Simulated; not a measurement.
# Relative stability

Two relaxed structures of C2H2OSi, singlet (PBE0-D4/def2-TZVP; forces vanish, vibrations not checked).

A:

```
6
angstrom
C -0.2860 0.2666 -0.9856
Si 1.4536 0.0191 -0.7926
C 0.3655 -0.2619 0.9264
O -0.7802 -0.0219 0.4729
H -1.1271 0.5151 -1.6207
H 0.3742 -0.5169 1.9997
```

B:

```tsv
atom	x (Å)	y (Å)	z (Å)
C1	0.0943	0.1508	-1.6953
Si2	-0.1027	-0.1062	1.2954
C3	0.0021	0.0558	-0.4957
O4	-1.2118	0.4610	2.1566
H5	0.1676	0.2399	-2.7561
H6	1.0531	-0.8745	1.8032
```

Basis: def2-TZVPP; cores frozen in the correlated methods. B3LYP uses VWN-RPA correlation.

(1) Which structure is lower at CCSD(T), and by how much? (To be estimated.)

The T1 diagnostic stays at or below 0.022. The restricted Hartree–Fock reference is unstable towards an unrestricted one at one or more of these structures.

Answers

(1) Computed: B, by 3.443 eV (electronic energy, against the other). By their contacts, A is C₂H₂OSi (C1=[Si]=CO1) and B is C₂H₂OSi (C#C[SiH]=O).

All methods give the same order:

```csv
method,E(B) − E(A) (eV)
PBE-D4,-3.251
r2SCAN-D4,-3.566
PBE0-D4,-3.275
B3LYP-D4,-3.555
wB97M-V,-3.349
HF,-3.684
MP2,-3.909
CCSD,-3.494
CCSD(T),-3.443
```

For scale, one of the runs: CCSD(T)/def2-TZVPP, 163 basis functions, launched by `dft run in.yaml --threads 2 --pin off --events-out ev --progress --plain --max-ram 4352MiB`. The run took 29 s on 2 CPU threads of an Arm Neoverse V1 (shared host), with 1.2 GiB of host memory at its peak.
